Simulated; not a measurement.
Reactions of `NC([SiH3])=CO`.

Isolated molecules relaxed with PBE0-D4/def2-TZVP; ΔE leaves out vibrations. CCSD(T)/CBS adds triple-zeta CCSD(T) − MP2 to the extrapolated MP2 energy (def2 sets, frozen cores). This one scheme is used for every species. Double bonds are as drawn, so ΔE can hold a change between cis and trans. Functionals use def2-TZVPP. Each species was taken in one conformer, which may not be the lowest.

| reaction | CCSD(T)/CBS(def2) (eV) |
| --- | --- |
| `N/C([SiH3])=C\O` + `[OH][Al]([F])[Cl]` → `[OH][Al]([SiH3])[Cl]` + `N/C(F)=C\O` | 2.57 |
| `N/C([SiH3])=C\O` → `C[SiH2]C(N)=O` | -1.22 |
| `N/C([SiH3])=C\O` + H₂ → `C=C(N)[SiH3]` + H₂O | -0.81 |
| `N/C([SiH3])=C\O` → `C=NCO[SiH3]` | ? |
| `N/C([SiH3])=C\O` + `N=C=CF` → `N=C=C[SiH3]` + `N/C(F)=C\O` | ? |
| `N/C([SiH3])=C\O` → `C[Si@H]1O[C@@H]1N` | -0.72 |

Task: Fill in the missing values. (Estimate.)

Result: the program gave: `N/C([SiH3])=C\O` → `C=NCO[SiH3]`: -0.52 eV; `N/C([SiH3])=C\O` + `N=C=CF` → `N=C=C[SiH3]` + `N/C(F)=C\O`: -0.74 eV.

Largest T1 diagnostic: 0.015, for `C[SiH2]C(N)=O`.

Wall-clock times of runs on species here (2 to 12 atoms): PBE0-D4/def2-TZVPP single point (12 runs), 0.05 to 3.2 s each; PBE0-D4/def2-TZVP vibrational analysis (10 runs), 0.15 s to 2.7 min each. They ran on 2 to 4 threads of various AMD EPYC, Arm Neoverse and Intel Xeon processors (where recorded). Some hosts were shared, and the program was a development build.
